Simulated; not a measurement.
Values are calculated unless marked as measured or tabulated.
All-electron atom: Cu+ in [Ar] 3d10 (the NIST ground configuration).

Level of theory: scalar-relativistic Kohn-Sham, r2SCAN, spin-polarised, spherical densities, finite nucleus; meta-GGA in the generalised Kohn-Sham scheme; Fermi nuclear charge, rms radius 3.8823 fm (a radial shooting solver on a logarithmic mesh with Libxc functionals).

Energy parts (eV):
part                       energy
total                  -45029.623
kinetic                 45700.650
electron-nucleus      -108200.423
Hartree                 19311.205
exchange-correlation    -1841.054

Orbitals (lengths in bohr, moments of r in powers of bohr; <r^-3> diverges for s and p1/2; r(max) is where P^2 peaks):
orbital  occ.  eigenvalue (eV)  <r^-3>     <r^2>   r(max)      <r>
1s          2        -8887.018       -  0.003658  0.03412  0.05214
2s          2        -1081.019       -   0.06507   0.1964   0.2348
2p          6        -932.3389   706.6   0.05224   0.1583   0.2063
3s          2        -127.0480       -    0.5870   0.6132   0.7125
3p          6         -82.9795   88.60    0.6669   0.6205   0.7509
3d         10         -13.6313   7.586     1.392   0.6073    1.007
4s          0         -11.2879       -     7.823    2.146    2.603
4p          0          -5.9168   2.977     14.46    2.832    3.517

The highest occupied level is 3d at -13.631 eV. The electron density at the nucleus is 2.238e+04 e/bohr^3 (large components only).

Timing: the run behind this needed 0.18 s of wall time on one thread (processor not recorded).
